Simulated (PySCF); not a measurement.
Ionisation energy of Ac⁶¹⁺ by level of theory

Ac⁶¹⁺ [Ar] 3d10 (1S) → Ac⁶²⁺ [Ar] 3d9 (2D), as a difference of total energies. All numbers are calculated (PySCF 2.14, the spin-free X2C one-electron Hamiltonian (Gaussian nucleus), in an even-tempered Gaussian basis (17 s from 17 bohr⁻², ratio 2.5; 13 p from 23 bohr⁻², ratio 2.5; 7 d from 23 bohr⁻², ratio 2.5; 4 f from 92 bohr⁻², ratio 2.7; 3 g from 140 bohr⁻², ratio 2.7)). Correlated levels: outer shells: [Ne] frozen; virtual orbitals above 40 to 60 times the deepest correlated orbital energy dropped. The calculations carry no spin-orbit coupling.

| method | ionisation energy (eV) |
| --- | --- |
| UHF | 6837.1 |
| LDA | 6832.5 |
| PBE | 6831.8 |
| PBE0 | 6833.8 |
| r2SCAN | 6834.6 |
| TPSS | 6830.4 |
| B97-3 | 6834.5 |
| MP2 (outer shells) | 6838.8 |
| SCS-MP2 (outer shells) | 6838.5 |

A first-order spin-orbit estimate (lowest level to lowest level, LS coupling) adds -64.377 eV.

Breit and QED terms and the two-electron picture change are absent.

For comparison: 6767 ± 12 eV (theoretical estimate listed by NIST; NIST Atomic Spectra Database, ionization energies).
